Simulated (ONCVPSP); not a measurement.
Which change was made? (Po, ONCV)

ONCVPSP 4.0.1 input, shortened (lines: element, Z, core and valence counts, functional; n l f; lmax; l rc ep ncon nbas qcut; lloc lpopt rc5 dvloc0; l nproj debl; icmod fcfact rcfact), PBEsol, scalar-relativistic:

```
  Po 84.00   12    3  -116133      upf
    1    0    2.00
    2    0    2.00
    2    1    6.00
    3    0    2.00
    3    1    6.00
    3    2   10.00
    4    0    2.00
    4    1    6.00
    4    2   10.00
    4    3   14.00
    5    0    2.00
    5    1    6.00
    5    2   10.00
    6    0    2.00
    6    1    4.00
    2
    0    1.85    0.00    4    8    3.10
    1    2.45    0.00    4    9    3.50
    2    1.10    0.00    4    9    7.60
    4    5    0.85    4.00
    0    2    3.90
    1    2    0.80
    2    3    3.30
    3    5.00    1.10
```

Cutoffs, loose and tight: the cutoffs (Ha) at which the residual kinetic energy of the hardest occupied pseudo-wave falls to 1 and 0.1 mHa per electron. They do not see the model core or the augmentation charge, which bear on the density cutoff. Test errors are all-electron minus pseudo excitation energies from the reference, over the configurations 5d10 6s2 6p3; 5d10 6s2 6p2; 5d10 6s2 6p1; 5d10 6s1 6p4; variants that change the core or the reference have their own tests.

The base gives: outcome: generated; cutoff, loose: 36 Ha; cutoff, tight: 101 Ha; bound ghosts: s, p; GHOST(+) flags above zero: s, d; largest test error (meV): -47.

Q: After one change the result is: outcome: generated; cutoff, loose: 28 Ha; cutoff, tight: 39 Ha; bound ghosts: s, p; GHOST(+) flags above zero: s; largest test error (meV): -85. Which change was it?
A. all radii but the core radius scaled by about 0.85 (s 1.58, p 2.08, d 0.94 bohr); local potential polynomial inside 0.72 bohr (lpopt 5, dvloc0 4 Ha)
B. all radii but the core radius scaled by about 1.14 (s 2.12, p 2.80, d 1.26 bohr); local potential polynomial inside 0.98 bohr (lpopt 5, dvloc0 4 Ha)
C. all radii but the core radius scaled by about 1.27 (s 2.34, p 3.10, d 1.40 bohr); local potential polynomial inside 1.08 bohr (lpopt 5, dvloc0 4 Ha)
D. all radii but the core radius scaled by about 0.78 (s 1.44, p 1.90, d 0.86 bohr); local potential polynomial inside 0.66 bohr (lpopt 5, dvloc0 4 Ha)

A: B. The others give: all radii but the core radius scaled by about 1.27 (s 2.34, p 3.10, d 1.40 bohr); local potential polynomial inside 1.08 bohr (lpopt 5, dvloc0 4 Ha) → outcome: generated; cutoff, loose: 27 Ha; cutoff, tight: 42 Ha; bound ghosts: s, p; GHOST(+) flags above zero: none; largest test error (meV): -133 | all radii but the core radius scaled by about 0.78 (s 1.44, p 1.90, d 0.86 bohr); local potential polynomial inside 0.66 bohr (lpopt 5, dvloc0 4 Ha) → outcome: failed: optimize: ERROR ps0norm > uunorm, code will stop | all radii but the core radius scaled by about 0.85 (s 1.58, p 2.08, d 0.94 bohr); local potential polynomial inside 0.72 bohr (lpopt 5, dvloc0 4 Ha) → outcome: generated; cutoff, loose: 28 Ha; cutoff, tight: 118 Ha; bound ghosts: s, p, d; GHOST(+) flags above zero: s, p, d; largest test error (meV): -31.

Time and hardware: 5 timed runs behind this (1 unconverged or failed) lasted 0.5 to 9.3 s of wall time each (median 8.7 s), on one thread (processor not recorded).
